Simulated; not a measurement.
Reactions of `NB(N)S`.

Computed with an electronic-structure code on PBE0-D4/def2-TZVP structures; ΔE is electronic, products minus reactants. CCSD(T)/CBS adds triple-zeta CCSD(T) − MP2 to the extrapolated MP2 energy (def2 sets, frozen cores). This one scheme is used for every species. For Ge outer-core shells are correlated without core-valence functions, which leaves a few kJ/mol of doubt a bond. Scalar relativity is left out up to krypton. One conformer a species, not always the lowest.

(1) Order these by ΔE at CCSD(T)/CBS, lowest first. (Estimate.)
A. `NB(N)S` + `CC#C[SiH3]` → `CB(N)S` + `NC#C[SiH3]`
B. `NB(N)S` + NH₃ → `NB(N)N` + H₂S
C. `NB(N)S` + H₂S → `NB(S)S` + NH₃
D. `NB(N)S` + `C=C=CCl` → `NB(N)Cl` + `C=C=CS`
E. `NB(N)S` + `CO[Si]C` → `CB(N)S` + `CO[Si]N`
F. `NB(N)S` + `C[O][Ge][OH]` → `COB(N)S` + `[NH2][Ge][OH]`
G. `NB(N)S` + HCl → `NB(N)Cl` + H₂S

Largest T1 diagnostic: 0.015, for `C[O][Ge][OH]`.

## Answers

(1) D (-13.9 kcal/mol), E (-11.1 kcal/mol), G (-8.5 kcal/mol), B (-3.0 kcal/mol), F (+1.0 kcal/mol), C (+4.9 kcal/mol), A (+26.2 kcal/mol).

Wall times of runs on species here: PBE0-D4/def2-TZVP vibrational analysis (15 runs), 1.5 s to 2.7 min each. They ran on 2 to 4 threads of various AMD EPYC and Arm Neoverse processors (where recorded). Some shared hosts; development build.
